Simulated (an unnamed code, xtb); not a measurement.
One start relaxed at several levels (xtb for GFN2-xTB, else the unnamed code in def2-TZVP with def2 ECPs; the unnamed code runs restricted): HfI4, start shape: tetrahedral.

```xyz
5

Hf     0.0000     0.0000     0.0000
I      0.9405     1.9937     2.0986
I     -0.4649     1.4465    -2.6372
I     -2.5976    -1.2920     0.9203
I      2.1220    -2.1483    -0.3815
```
Charge 0, spin multiplicity 1.

Bonds are judged by distance (1.2 times the sum of covalent radii, 1.32 for bridging hydrogen, 1.5 where pieces are held stiffly; atoms across a flat four-ring of two O, N, S or halogen bridges, and doubly bridged s-block atoms, are not joined).

```json
[
 {"level": "GFN2-xTB", "first stationary point": "minimum", "lowering from it (kcal/mol)": "0.0", "final structure": "same bonds, tetrahedral", "point group": "Td", "Hf–I bonds (Å)": "2.774 to 2.775", "lowest mode (cm⁻¹)": "31", "rough cost (core-s, shared machine)": "-"},
 {"level": "PBE-D3(BJ)", "first stationary point": "minimum", "lowering from it (kcal/mol)": "0.0", "final structure": "same bonds, tetrahedral", "point group": "Td", "Hf–I bonds (Å)": "2.690", "lowest mode (cm⁻¹)": "43", "rough cost (core-s, shared machine)": "100"}
]
```

Spin–orbit coupling is left out, which matters for heavy atoms.
